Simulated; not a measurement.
A set of 12 reactions (hydrogenolysis), with CCSD(T)/CBS values in kJ/mol:

```tsv
reaction	ΔE
`NB([SiH3])CF` + H₂ → `CB(N)[SiH3]` + H–F	-114.4
`F[SiH2]SS` + H₂ → `[SiH3]SS` + H–F	114.9
`[NH2][GeH2][SiH2]Cl` + H₂ → `Cl[SiH2][GeH3]` + NH₃	-29.4
`BCCBO` + H₂ → `BCCB` + H₂O	105.0
`NC(F)OCF` + H₂ → `FCOCF` + NH₃	-43.8
`[CH3][SnH]([NH2])[Cl]` + H₂ → `[NH2][SnH2][Cl]` + CH₄	-33.2
`C[Si](O)(O)Br` + H₂ → `C[SiH](O)O` + HBr	95.1
`CC=C1CC1` + H₂ → `C=C1CC1` + CH₄	-57.5
`[F][Al]1[SiH2][PH]1` + H₂ → `[AlH]1[SiH2][PH]1` + H–F	152.3
`O[Si](O)(O)CF` + H₂ → `C[Si](O)(O)O` + H–F	-142.0
`CC(Cl)CF` + H₂ → `FCCCl` + CH₄	-52.3
`NB(S)[SiH2][SiH3]` + H₂ → `NB[SiH2][SiH3]` + H₂S	45.6
```

Gas-phase electronic energies from the program, PBE0-D4/def2-TZVP geometries. CCSD(T)/CBS is the MP2 limit (def2-TZVPP, def2-QZVPP) plus CCSD(T) − MP2 in def2-TZVPP, frozen cores. This one scheme is used for every species. Functionals use def2-TZVPP. B3LYP here is the variant with VWN-RPA as its local correlation; programs differ in this. def2 core potentials past Kr. For Br, Ge, Sn outer-core shells are correlated without core-valence functions, which leaves a few kJ/mol of doubt a bond. Scalar relativity is left out up to krypton. Each species was taken in one conformer, which may not be the lowest.

**Question.** Give the mean, mean absolute and largest difference (level minus CCSD(T)/CBS, kJ/mol) for: PBE-D4, PBE0-D4, ωB97M-V, PBE, r2SCAN, PBE0, B3LYP, SCS-MP2/def2-TZVPP, CCSD/def2-TZVPP, HF/def2-QZVPP, MP2/def2-QZVPP, HF/CBS(def2), MP2/CBS(def2), CCSD/CBS(def2). (Best estimate.)

**Answer.** The calculation gave: 
| level | mean | mean absolute | largest |
| --- | --- | --- | --- |
| PBE-D4 | 1.9 | 6.1 | 14.8 |
| PBE0-D4 | -1.6 | 5.0 | -10.0 |
| ωB97M-V | 1.7 | 4.3 | 10.7 |
| PBE | -1.9 | 6.9 | 13.5 |
| r2SCAN | 3.3 | 6.0 | 12.9 |
| PBE0 | -5.0 | 6.7 | -14.9 |
| B3LYP | -3.2 | 10.8 | -19.2 |
| SCS-MP2/def2-TZVPP | 0.6 | 2.9 | 6.8 |
| CCSD/def2-TZVPP | -3.8 | 5.3 | -11.2 |
| HF/def2-QZVPP | -8.4 | 17.1 | 42.5 |
| MP2/def2-QZVPP | 2.6 | 6.0 | 9.2 |
| HF/CBS(def2) | -8.5 | 17.1 | 42.4 |
| MP2/CBS(def2) | 3.0 | 6.9 | 11.0 |
| CCSD/CBS(def2) | -2.8 | 3.7 | -6.5 |

The largest T1 diagnostic in the set is 0.016, for `[F][Al]1[SiH2][PH]1` (customary mark 0.02).

CCSD(T)/CBS is a level of theory with its own doubt, and the functionals carry their triple-zeta basis error, so these figures describe this set and don't rank the functionals.

Wall times of runs on species here (2 to 13 atoms): PBE-D4/def2-TZVPP single point (31 runs), 0.1 to 5 s each on 2 to 4 threads; CCSD(T)/def2-QZVPP single point (9 runs), 0.15 to 10 s each on 2 threads, plus one NVIDIA H100 GPU for 2 of the runs; MP2/def2-QZVPP single point (22 runs), 6.5 to 39 s each on 2 to 4 threads, plus one NVIDIA H100 GPU for one of the runs; PBE0-D4/def2-TZVP vibrational analysis (22 runs), 0.15 s to 3.9 min each on 2 to 4 threads, plus one NVIDIA H100 GPU for one of the runs. They ran on various AMD EPYC, Arm Neoverse and Intel Xeon processors (where recorded). Some hosts and some GPUs were shared, so the times are rough. The program was a development build.
